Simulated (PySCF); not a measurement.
Compound: PdCpH(PH3), C₅H₉PPd (singlet state).
Bonds: Pd1–C2, Pd1–C3, Pd1–C4, Pd1–C5, Pd1–C6, Pd1–P13, C2–C3, C2–C6, C3–C4, C4–C5, C5–C6. Hydrogens: H12 on Pd1; H7 on C2; H8 on C3; H9 on C4; H10 on C5; H11 on C6; H14, H15, H16 on P13.

NICS = −σ at a ghost point: NICS(0) at the centroid of the ring atoms, NICS(1) 1 Å to either side along the normal of their mean plane, zz for the tensor component along that normal. Level: GIAO KT2/pcSseg-1 (def2-TZVP on Pd) (PySCF, non-relativistic apart from core potentials, gas phase) on the PBE0-D3(BJ)/def2-SVP geometry, one conformer. Atoms past krypton carry core potentials. Spin–orbit coupling is left out although an atom past zinc is present.

Ring bond lengths (Å): C2–C3 1.436, C3–C4 1.405, C4–C5 1.442, C5–C6 1.405, C6–C2 1.436.

What do the NICS probes read (ppm)?

```csv
ring,type,NICS(0),"NICS(1), two faces","NICS(1)zz, two faces",rms pucker (Å),"centre to ring atoms, mean (Å)"
C2–C3–C4–C5–C6,5-membered carbocycle,-15.8,-8.3 / -35.8,-27.2 / -52.2,0.03,1.21
```

What do they say, and how far can they be read as aromaticity?

- C2–C3–C4–C5–C6: mean NICS(1)zz -39.7 ppm, shielded. C2, C3, C4, C5, C6 have four or more neighbours, so the value isn't read as a sign of a π ring current. The two faces differ by 25.0 ppm, so no symmetry operation interchanges them. NICS(0) lies 6 ppm above the mean NICS(1).

What field does 1 T along the ring normal induce along that normal at the first NICS(1) probe listed for ring C2–C3–C4–C5–C6, 1 Å off the ring?

NICSzz × B0 = -27.2 ppm × 1 T = -27 μT, against the applied field.

Give the inner angles of the rings.

- C2–C3–C4–C5–C6: C2 108.5°, C3 107.1°, C4 108.5°, C5 108.4°, C6 107.1°; sum 539.6° against 540° for a flat convex ring.

How do the values depend on the level or the medium?

| level | NICS(0), C2–C3–C4–C5–C6 | mean NICS(1)zz, C2–C3–C4–C5–C6 |
| --- | --- | --- |
| KT2/pcSseg-1 (def2-TZVP on Pd), gas | -15.8 | -39.7 |
| PBE0/pcSseg-1 (def2-TZVP on Pd), gas | -16.0 | -39.3 |

The geometry is the same throughout.

Wall time of the runs with 16 atoms in the input: KT2/pcSseg-1 Pd:def2-TZVP NMR shielding, 91 s; PBE0/pcSseg-1 Pd:def2-TZVP NMR shielding, 1.7 min. They ran on one thread of Intel Xeon at 2.5 GHz. This isn't a like-for-like benchmark. The machines were shared with other jobs.
